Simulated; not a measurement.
The berkelium ion Bk14+, configuration [Xe] 4f14 5d(3/2: 4, 5/2: 5) 5f(5/2: 2, 7/2: 0) 6s2 6p(1/2: 2, 3/2: 0) (not the ground configuration). All-electron calculation, Dirac Kohn-Sham, BLYP, spin-unpolarised, spherical densities, finite nucleus; Fermi nuclear charge, rms radius 5.82 fm (estimated from 0.836 A^(1/3) + 0.57 fm). Program: a radial shooting solver on a logarithmic mesh with Libxc functionals.

Radial electron density D(r) = 4 pi r^2 rho(r):

r (bohr)  D(r) (e/bohr)
0.002481          83.92
0.002865          95.51
0.003283          106.8
0.003791          118.7
0.004378          129.9
0.005056          139.9
0.005793          147.6
0.00669           153.1
0.007726          155.4
0.008923          154.4
0.01031           150.6
0.01181           145.2
0.01363           139.4
0.01575           135.6
0.01819           136.1
0.021             142.2
0.02406           153.2
0.02779           168.0
0.03209           181.8
0.03706           189.7
0.0428            188.1
0.04904           178.3
0.05664           164.4
0.06541           155.3
0.07554           157.6
0.08724           170.6
0.09995           183.7
0.1154            185.5
0.1333            168.8
0.154             141.5
0.1778            121.4
0.2037            119.9
0.2352            131.3
0.2717            137.5
0.3138            124.6
0.3624            96.27
0.4151            69.60
0.4794            52.52
0.5537            45.98
0.6395            41.93
0.7326            35.61
0.8461            26.90
0.9771            18.75
1.128             12.28
1.303             7.277
1.493             3.777
1.724             1.481
1.991            0.4282
2.3             0.08681
2.656           0.01150
3.043          0.001071

D(r) has 4 maxima, at r = 0.00798, 0.0389, 0.109, 0.267 bohr, and minima at 0.0168, 0.0686, 0.193 bohr, inside which lie 2.11, 10.85, 30.23 electrons.

Cost: the run behind this took 0.24 s on one thread (processor not recorded).
